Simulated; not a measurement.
Ds0.5+, 109.5 electrons, occupied as [Rn] 5f14 6d(up 4.5, down 4.5) 7s(up 0.5, down 0) (fractional occupations, a model configuration).

Calculated with a radial shooting solver on a logarithmic mesh with Libxc functionals: scalar-relativistic Kohn-Sham, r2SCAN, spin-polarised, spherical densities, finite nucleus; meta-GGA in the generalised Kohn-Sham scheme; Fermi nuclear charge, rms radius 6.05 fm (estimated from 0.836 A^(1/3) + 0.57 fm).

Energy parts (eV):
part                       energy
total                 -1215800.45
kinetic                1584226.81
electron-nucleus      -3217748.17
Hartree                 435645.17
exchange-correlation    -17924.26

Orbitals (lengths in bohr, moments of r in powers of bohr; <r^-3> diverges for s and p1/2; r(max) is where P^2 peaks):
orbital  occ.  eigenvalue (eV)      <r>   <1/r>  <r^-3>    r(max)
1s up       1        -183105.8  0.01016   178.5       -  0.005533
1s down     1        -183105.8  0.01016   178.5       -  0.005533
2s up       1        -36983.91  0.04261   42.19       -   0.03554
2s down     1        -36983.91  0.04261   42.19       -   0.03554
2p up       3        -28148.74  0.04255   30.61  106500   0.03264
2p down     3        -28148.74  0.04255   30.61  106500   0.03264
3s up       1        -9877.794   0.1110   15.11       -    0.1026
3s down     1        -9877.790   0.1110   15.11       -    0.1026
3p up       3        -7508.862   0.1201   11.97   27840    0.1105
3p down     3        -7508.857   0.1201   11.97   27840    0.1105
3d up       5        -6009.300   0.1108   10.80    2503   0.09155
3d down     5        -6009.296   0.1108   10.80    2503   0.09155
4s up       1        -2798.039   0.2370   6.605       -    0.2274
4s down     1        -2798.031   0.2370   6.605       -    0.2274
4p up       3        -2029.505   0.2644   5.433    8027    0.2528
4p down     3        -2029.495   0.2644   5.433    8027    0.2528
4d up       5        -1456.083   0.2731   4.863   679.6    0.2556
4d down     5        -1456.072   0.2731   4.863   679.6    0.2556
4f up       7        -916.2878   0.2601   4.502   158.8    0.2162
4f down     7        -916.2787   0.2601   4.502   158.8    0.2162
5s up       1        -710.4438   0.4715   3.100       -    0.4557
5s down     1        -710.4370   0.4715   3.100       -    0.4557
5p up       3        -458.2385   0.5426   2.559    2224    0.5190
5p down     3        -458.2289   0.5425   2.559    2224    0.5190
5d up       5        -251.1663   0.6138   2.184   165.9    0.5713
5d down     5        -251.1476   0.6138   2.184   165.9    0.5713
5f up       7         -60.6089   0.7518   1.731   27.27    0.6385
5f down     7         -60.5888   0.7517   1.731   27.27    0.6385
6s up       1        -123.7933   0.9790   1.392       -    0.9135
6s down     1        -123.7932   0.9790   1.392       -    0.9136
6p up       3         -58.0826    1.234   1.062   414.0     1.111
6p down     3         -58.0665    1.232   1.063   415.0     1.111
6d up     4.5          -9.9895    1.896  0.6846   15.40     1.489
6d down   4.5          -9.6966    1.883  0.6899   15.71     1.482
7s up     0.5         -12.0483    2.559  0.4965       -     2.201
7s down     0         -11.3977    2.572  0.4953       -     2.199

The highest occupied level is 6d down at -9.697 eV. The configuration is held as typed, so some empty levels lie below it. Summed over all electrons, <r^2> = 72.70 bohr^2, which gives a Langevin (diamagnetic) susceptibility term of -57.6 x 10^-6 cm^3/mol. The electron density at the nucleus is 3.361e+07 e/bohr^3 (large components only). The density falls to 0.001 e/bohr^3 at r = 4.22 bohr. Spin moment in Bohr magnetons: 0.5. The spin density at the nucleus is 705.2 e/bohr^3 (1s 3.0, 2s 1.3, 3s 0.4, 4s -0.1, 5s 1.2, 6s 7.7, 7s 691.7).

The calculation behind this took 0.34 s (wall time) on one thread (processor not recorded).
